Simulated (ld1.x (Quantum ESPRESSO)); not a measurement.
Pseudopotential generation for Ba (Z = 56): ultrasoft, PBEsol, scalar-relativistic.

```
Element                 : barium (Ba)
Generator               : ld1.x (Quantum ESPRESSO) 7.5
Type                    : ultrasoft
Functional              : PBEsol
Relativity              : scalar-relativistic
Frozen core             : [Kr] 4d10
Valence charge          : 10
Reference configuration : 5s2 5p6 5d0 6s2 6p0
Partial waves           : 5s (bound): rcut 2.15, rcutus 2.35 bohr; 6s (bound): rcut 2.15, rcutus 2.35 bohr; 5p (bound): rcut 2.65, rcutus 3.70 bohr; 6p (bound, empty): rcut 2.65, rcutus 3.70 bohr; 5d (bound, empty): rcut 3.40, rcutus 4.60 bohr; 5d channel at 0.6 Ry: rcut 3.40, rcutus 4.60 bohr
Local potential         : all-electron potential smoothed inside 4.00 bohr (lloc = -1)
Core correction         : Bessel-smoothed model core inside 1.80 bohr
Augmentation charge     : built from norm-conserving waves at rcut, not smoothed further
```

All-electron outer shells of the reference configuration (PBEsol, scalar-relativistic, ld1.x):

```json
{"shell": "4p", "level (eV)": "-180.78", "outermost node (bohr)": "0.35", "outermost maximum (bohr)": "0.65"}
{"shell": "4d", "level (eV)": "-89.61", "outermost node (bohr)": "0.32", "outermost maximum (bohr)": "0.70"}
{"shell": "5s", "level (eV)": "-33.70", "outermost node (bohr)": "0.80", "outermost maximum (bohr)": "1.47"}
{"shell": "5p", "level (eV)": "-18.74", "outermost node (bohr)": "0.86", "outermost maximum (bohr)": "1.67"}
{"shell": "6s", "level (eV)": "-3.25", "outermost node (bohr)": "1.97", "outermost maximum (bohr)": "4.16"}
{"shell": "5d", "level (eV)": "-2.03", "outermost node (bohr)": "1.00", "outermost maximum (bohr)": "2.49"}
{"shell": "6p", "level (eV)": "-1.23", "outermost node (bohr)": "2.36", "outermost maximum (bohr)": "5.40"}
```

What the tests gave:

| Quantity | Value |
| --- | --- |
| Configuration tests | test run stopped at test 1 of 7 (negative rho) |
| Lowest eigenvalue of the overlap operator | 0.05 (p channel) |

A Bessel basis up to 400 Ry misses an occupied level by 0.11 Ry, so cutoffs and ghosts were not judged. The potential misses its own reference levels by up to 1.4 eV, so it is not fit for use.

Generation and tests took about 3 s on one core of a shared server CPU.
